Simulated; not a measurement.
`B[SeH]` + `FC1C=N1` → `FC1([SeH])C=N1` + BH₃ at 298.15 K and 1 bar (formal exchange of groups at the Se–B bond).

Calculated with an electronic-structure code (gas phase, PBE0-D4/def2-TZVP geometries, no zero-point term in ΔE). CCSD(T)/CBS is the MP2 limit (def2-TZVPP, def2-QZVPP) plus CCSD(T) − MP2 in def2-TZVPP, frozen cores. This one scheme is used for every species. For Se outer-core shells are correlated without core-valence functions, which leaves a few kJ/mol of doubt a bond. Scalar relativity is left out up to krypton. Each species was taken in one conformer, which may not be the lowest.

| species | CCSD(T)/CBS energy (Eh) | H − E (kJ/mol) | S (J/(mol·K)) |
| --- | --- | --- | --- |
| `B[SeH]` | -2427.30556 | 87.1 | 258.2 |
| `FC1C=N1` | -231.70883 | 111.8 | 264.3 |
| `FC1([SeH])C=N1` | -2632.40439 | 109.7 | 319.4 |
| BH₃ | -26.55200 | 78.7 | 188.3 |

H − E and S are ideal-gas, rigid-rotor, harmonic terms from PBE0-D4/def2-TZVP, for one conformer and one mirror image of each species. 1 Eh = 2625.50 kJ/mol, R = 8.31446 J/(mol·K).

Question: By hand: ΔE, ΔH, ΔS and ΔG.

Answer: ΔE = (-2632.40439) + (-26.55200) − (-2427.30556) − (-231.70883) = 0.05800 Eh = 152.3 kJ/mol. Δ(H − E) = 109.7 + 78.7 − 87.1 − 111.8 = -10.5, so ΔH = 141.8 kJ/mol. ΔS = 319.4 + 188.3 − 258.2 − 264.3 = -14.8 J/(mol·K). ΔG = 141.8 − 298.15 × (-14.8)/1000 = 146.2 kJ/mol.

Question: By hand: the equilibrium constant, and the temperature at which ΔG would vanish if ΔH and ΔS stayed fixed.

Answer: log₁₀ K = −ΔG/(RT ln 10) = -25.6. ΔH and −TΔS have one sign here, so there is no such temperature.

The number of gas molecules stays the same, so ΔS is small and ΔH decides. A doubt of 5 kJ/mol in ΔE shifts log₁₀ K by 0.9 here. Other conformers and mirror images would add mixing entropy, several J/(mol·K) or more a flexible species. These are equilibria of isolated gas molecules and say nothing of rates. Largest T1 diagnostic: 0.013 (customary marks: 0.02 for closed shells, 0.045 for open ones).

Wall-clock times of runs on species here (4 to 7 atoms): PBE0-D4/def2-TZVPP single point (4 runs), 0.45 to 2.3 s each on 2 to 4 threads; PBE0-D4/def2-TZVP relaxation (4 runs), 2 to 24 s each on 2 to 4 threads; MP2/def2-QZVPP single point (2 runs), 8.5 to 16 s each on 2 to 4 threads; CCSD(T)/def2-TZVPP single point (4 runs), 0.85 to 94 s each on 2 to 4 threads; PBE0-D4/def2-TZVP vibrational analysis (4 runs), 3.5 to 86 s each on 2 to 4 threads; CCSD(T)/def2-QZVPP single point (2 runs), 4.6 s to 3.2 min each on 2 threads. The processor was Arm Neoverse V1 (where recorded). Some hosts were shared, so the times are rough. The program was a development build.
